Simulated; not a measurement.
Reactions of C₂H₈Si₂ (`[SiH3][SiH]1CC1`).

Isolated molecules relaxed with PBE0-D4/def2-TZVP; ΔE leaves out vibrations. CBS: MP2 limit from def2 TZ/QZ plus the TZ coupled-cluster correction, frozen cores. DFT in def2-TZVPP. B3LYP here is the variant with VWN-RPA as its local correlation; programs differ in this. For Br, Ge outer-core shells are correlated without core-valence functions, which leaves a few kJ/mol of doubt a bond. Scalar relativity is left out up to krypton. One conformer a species, not always the lowest.

| reaction | B3LYP-D4 (kcal/mol) | CCSD(T)/CBS(def2) (kcal/mol) |
| --- | --- | --- |
| `[SiH3][SiH]1CC1` + `BBBr` → `Br[SiH]1CC1` + `BB[SiH3]` | 1.7 | 2.5 |
| `[SiH3][SiH]1CC1` + `[OH][GeH]([OH])[OH]` → `[OH][Ge]([OH])([OH])[SiH3]` + `C1C[SiH2]1` | -2.2 | -1.3 |
| `[SiH3][SiH]1CC1` + `BCC[SiH2]Cl` → `BC[SiH]1CC1` + `[SiH3]C[SiH2]Cl` | -15.5 | -16.4 |
| `[SiH3][SiH]1CC1` + `[F][Zn][Cl]` → `Cl[SiH2][SiH]1CC1` + `[F][ZnH]` | 3.1 | 6.3 |
| `[SiH3][SiH]1CC1` + `CSB(N)F` → `CS[SiH]1CC1` + `NB(F)[SiH3]` | 6.8 | 6.9 |
| `[SiH3][SiH]1CC1` + `Cl[SiH2][SiH]1CO1` → `Cl[SiH2][SiH]1CC1` + `[SiH3][SiH]1CO1` | -0.8 | -0.9 |
| `[SiH3][SiH]1CC1` + `BCC(=N)N` → `N=C(N)[SiH3]` + `BC[SiH]1CC1` | -3.5 | -3.4 |
| `[SiH3][SiH]1CC1` + `CCO` → `CCO[SiH3]` + `C1C[SiH2]1` | -18.8 | -18.5 |

Largest T1 diagnostic: 0.018, for `[F][ZnH]`.

Wall-clock times of runs on species here (3 to 14 atoms): PBE0-D4/def2-TZVPP single point (22 runs), 0.81 to 6 s each; PBE0-D4/def2-TZVP vibrational analysis (15 runs), 9.5 s to 8.7 min each. They ran on 2 to 4 threads of various AMD EPYC, Arm Neoverse and Intel Xeon processors (where recorded). Some hosts were shared with other jobs. The program was a development build.
